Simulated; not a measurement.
Consider the hydrogenolysis of the Si–C bond: `C[SiH](O)[SiH2]O` + H₂ → `O[SiH2][SiH2]O` + CH₄.

Gas-phase electronic energies from the program, PBE0-D4/def2-TZVP geometries. CCSD(T)/CBS adds triple-zeta CCSD(T) − MP2 to the extrapolated MP2 energy (def2 sets, frozen cores). This one scheme is used for every species. One conformer a species, not always the lowest.

```json
{"species": "`C[SiH](O)[SiH2]O`", "CCSD(T)/CBS(def2) energy (Eh)": "-771.47293"}
{"species": "H₂", "CCSD(T)/CBS(def2) energy (Eh)": "-1.17544"}
{"species": "`O[SiH2][SiH2]O`", "CCSD(T)/CBS(def2) energy (Eh)": "-732.19355"}
{"species": "CH₄", "CCSD(T)/CBS(def2) energy (Eh)": "-40.46206"}
```

Question: Work out ΔE.

Answer: ΔE = (-732.19355) + (-40.46206) − (-771.47293) − (-1.17544) = -0.00724 Eh = -19.0 kJ/mol.

Largest T1 diagnostic among the species: 0.012.

The D4 term adds +9.0 kJ/mol with B3LYP and +5.1 kJ/mol with PBE0; it sums over pairs of atoms, weighted by their polarisabilities, and B3LYP, whose exchange is more repulsive, gets the larger term. In def2-TZVPP, CCSD(T) changes the Hartree–Fock value by +21.5 kJ/mol (the triples alone add +4.0 kJ/mol) and MP2 changes it by +26.3 kJ/mol.

B3LYP here is the variant with VWN-RPA as its local correlation; programs differ in this.

Wall times of runs on species here (2 to 13 atoms): PBE0-D4/def2-TZVP vibrational analysis (3 runs), 0.15 s to 3 min each on 2 threads; CCSD(T)/def2-TZVPP single point (4 runs), 0.1 s to 4.4 min each on 2 to 4 threads. The processor was Arm Neoverse V2 (where recorded). Some hosts were shared with other jobs. The program was a development build.
